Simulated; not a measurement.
The berkelium ion Bk88+, configuration [He] 2s2 2p5.

Calculated with a radial shooting solver on a logarithmic mesh with Libxc functionals: Dirac Kohn-Sham, PBEsol, spin-unpolarised, spherical densities, point nucleus; open shells fill j = l - 1/2 first.

Energy parts (Ry):
part                       energy
total                 -39153.7676
kinetic                53909.2806
electron-nucleus      -94689.4761
Hartree                 1987.8820
exchange-correlation    -361.4540

Orbitals (lengths in bohr, moments of r in powers of bohr; r(90%) holds 90 % of the orbital's charge):
| orbital | occ. | eigenvalue (Ry) | <1/r> | r(90%) | <r^2> | <r^4> | small-component weight |
|---|---|---|---|---|---|---|---|
| 1s1/2 | 2 | -10446.30 | 136.2 | 0.0234 | 0.0002233 | 1.453e-07 | 1.45e-01 |
| 2s1/2 | 2 | -2539.531 | 35.47 | 0.0810 | 0.003157 | 0.00001780 | 3.56e-02 |
| 2p1/2 | 2 | -2490.571 | 35.22 | 0.0697 | 0.002137 | 9.876e-06 | 3.55e-02 |
| 2p3/2 | 3 | -2107.389 | 24.73 | 0.0833 | 0.003210 | 0.00001993 | 2.97e-02 |

The highest occupied level is 2p3/2 at -28672 eV. The density falls to 0.001 e/bohr^3 at r = 0.24 bohr. Summed over all electrons, <r^2> = 0.02067 bohr^2, which gives a Langevin (diamagnetic) susceptibility term of -0.0164 x 10^-6 cm^3/mol. For comparison, the ionisation energy in NIST's Atomic Spectra Database is 28800 eV (theoretical). In exact Kohn-Sham theory the highest level is minus the ionisation energy, but local and semilocal functionals leave it too shallow, through self-interaction and a potential that decays too fast; potentials with the right tail come closer.

Beside tabulated values, note that spin-unpolarised runs miss the spin-polarisation part of the exchange energy of open shells.

The run behind this took 0.03 s of wall time on one thread (processor not recorded).
